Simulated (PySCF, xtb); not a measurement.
C3H4ClF, SMILES C(/Cl)=C(/C)F.

Harmonic wavenumbers (cm⁻¹) from GFN2-xTB in xtb at its own minimum, in rising order: 92, 194, 240, 381, 429, 435, 777, 794, 900, 1013, 1036, 1141, 1253, 1389, 1443, 1454, 1708, 3010, 3025, 3076, 3098.

Q: What does PBE0-D3(BJ)/def2-SVP run with PySCF 2.14.0 give at its own minimum? (The exact figures need the calculation; the answer reports its results.)

A: 155, 223, 262, 418, 467, 472, 818, 819, 952, 1021, 1049, 1209, 1322, 1418, 1442, 1445, 1774, 3063, 3145, 3204, 3252. Paired by order, the mean absolute difference is 51 cm⁻¹ and the zero-point energies are 38.4 and 39.9 kcal/mol.
